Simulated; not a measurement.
The numbers below are computed, except where a source is named.
Bh, 107 electrons, occupied as [Rn] 5f14 6d5 7s2 (the NIST ground configuration).

Level of theory: scalar-relativistic Kohn-Sham, PBE, spin-polarised, spherical densities, finite nucleus; open shells are filled with parallel spins first (spin-orbit coupling, left out, can overturn this in heavy ions); Fermi nuclear charge, rms radius 5.97 fm (estimated from 0.836 A^(1/3) + 0.57 fm) (a radial shooting solver on a logarithmic mesh with Libxc functionals).

Energy parts (hartree):
| part | energy |
|---|---|
| total | -41479.9261 |
| kinetic | 52902.8148 |
| electron-nucleus | -108762.2799 |
| Hartree | 15004.8620 |
| exchange-correlation | -625.3229 |

Orbitals (lengths in bohr, moments of r in powers of bohr; r(max) is where P^2 peaks):
| orbital | occ. | eigenvalue (hartree) | <r^4> | r(max) |
|---|---|---|---|---|
| 1s up | 1 | -6242.371 | 8.308e-08 | 0.005940 |
| 1s down | 1 | -6242.371 | 8.308e-08 | 0.005940 |
| 2s up | 1 | -1242.727 | 0.00001044 | 0.03748 |
| 2s down | 1 | -1242.723 | 0.00001044 | 0.03748 |
| 2p up | 3 | -963.2115 | 0.00001160 | 0.03389 |
| 2p down | 3 | -963.2079 | 0.00001160 | 0.03389 |
| 3s up | 1 | -328.5180 | 0.0003689 | 0.1077 |
| 3s down | 1 | -328.5168 | 0.0003689 | 0.1077 |
| 3p up | 3 | -253.3764 | 0.0005119 | 0.1147 |
| 3p down | 3 | -253.3752 | 0.0005119 | 0.1147 |
| 3d up | 5 | -203.1468 | 0.0004075 | 0.09467 |
| 3d down | 5 | -203.1442 | 0.0004075 | 0.09467 |
| 4s up | 1 | -91.13753 | 0.006968 | 0.2386 |
| 4s down | 1 | -91.13445 | 0.006968 | 0.2386 |
| 4p up | 3 | -66.76754 | 0.01076 | 0.2632 |
| 4p down | 3 | -66.76480 | 0.01076 | 0.2632 |
| 4d up | 5 | -47.62811 | 0.01311 | 0.2657 |
| 4d down | 5 | -47.62480 | 0.01311 | 0.2657 |
| 4f up | 7 | -29.17886 | 0.01239 | 0.2251 |
| 4f down | 7 | -29.17574 | 0.01239 | 0.2251 |
| 5s up | 1 | -22.32376 | 0.1056 | 0.4790 |
| 5s down | 1 | -22.31611 | 0.1056 | 0.4790 |
| 5p up | 3 | -14.33791 | 0.1872 | 0.5430 |
| 5p down | 3 | -14.33148 | 0.1871 | 0.5431 |
| 5d up | 5 | -7.54281 | 0.3381 | 0.6001 |
| 5d down | 5 | -7.53665 | 0.3368 | 0.6002 |
| 5f up | 7 | -1.32296 | 1.239 | 0.6861 |
| 5f down | 7 | -1.30516 | 1.174 | 0.6856 |
| 6s up | 1 | -3.58347 | 2.198 | 0.9762 |
| 6s down | 1 | -3.54659 | 2.136 | 0.9735 |
| 6p up | 3 | -1.62640 | 6.030 | 1.193 |
| 6p down | 3 | -1.55256 | 5.802 | 1.184 |
| 6d up | 5 | -0.19467 | 61.13 | 1.669 |
| 6d down | 0 | -0.09848 | 103.0 | 1.657 |
| 7s up | 1 | -0.29414 | 128.9 | 2.414 |
| 7s down | 1 | -0.21406 | 178.3 | 2.482 |
| 7p up | 0 | -0.05150 | 1287 | 3.699 |

The highest occupied level is 6d up at -5.297 eV. Summed over all electrons, <r^2> = 83.96 bohr^2, which gives a Langevin (diamagnetic) susceptibility term of -66.5 x 10^-6 cm^3/mol. The spin density at the nucleus is 4.8 e/bohr^3 (1s -0.1, 2s -7.2, 3s 2.7, 4s 4.3, 5s 1.3, 6s -132.3, 7s 136.0). The density falls to 0.001 e/bohr^3 at r = 4.69 bohr. For comparison, the ionisation energy in NIST's Atomic Spectra Database is 7.7 eV (semi-empirical). In exact Kohn-Sham theory the highest level is minus the ionisation energy, but local and semilocal functionals leave it too shallow, through self-interaction and a potential that decays too fast; potentials with the right tail come closer. Spin moment in Bohr magnetons: 5.

Run time: the run behind this took 0.38 s of wall time on one thread (processor not recorded).
